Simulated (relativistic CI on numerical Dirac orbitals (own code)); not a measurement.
Sensitivity of the levels of Ds42+ to α and to the nuclear radius

Calculated at this level of theory: Dirac-Coulomb-Breit CI, separate exchange-only KLI orbitals for each configuration, derivatives by finite differences, unscaled Slater integrals, QED left out (own radial code, finite nucleus).

CI space (outside the closed core [Kr] 4d10 4f14): 5s2 5p6, 5s2 5p5 5d, 5s2 5p5 5f, 5s 5p6 5d, 5s 5p6 5f, 5p6 5d2, 5p5 5d3, 5p5 5d2 5f. Double excitations out of closed p, d and f shells are left out; levels of such configurations are missing from the list, as are those of other unlisted configurations, and high levels can miss mixing partners.

With x = (α/α₀)² − 1 an excitation energy changes as ω = ω₀ + qx; K = 2q/ω₀ is the relative enhancement. Terms are leading LS components, so labels can repeat. The field-shift factor is F = δν/δ⟨r²⟩ for the transition from the lowest level.

Lowest level 5s2 5p6 1S_0.

```tsv
Level	ω₀ (cm⁻¹)	q (cm⁻¹)	F (GHz/fm²)
5s2 5p5 5d 3P°_0	1248874	87110	213
5s2 5p5 5d 3P°_1	1289014	97270	219
5s2 5p5 5d 3F°_3	1303349	89660	208
5s2 5p5 5d 3D°_2	1312386	89470	215
5s2 5p5 5d 3F°_4	1582516	403300	302
5s2 5p5 5d 1D°_2	1599965	402700	314
5s2 5p5 5d 3D°_3	1636770	401400	319
5s2 5p5 5d 1P°_1	1769275	416900	278
5s2 5p5 5d 3F°_2	3137490	3.254e+06	-5260
5s2 5p5 5f 3D_1	3229623	447600	145
5s2 5p5 5d 3D°_1	3259163	3.197e+06	-5130
5s2 5p5 5f 3D_2	3268634	437300	322
5s2 5p5 5f 3G_4	3277891	399300	561
```

At this charge energies of transitions that change n are usually good to better than 1 %, and those within a shell (Δn = 0) to a few per cent.

Question: Which transition from the lowest level has the largest |K|?

Answer: 5s2 5p5 5d 3F°_2 at 3137490 cm⁻¹, K = 2.07.
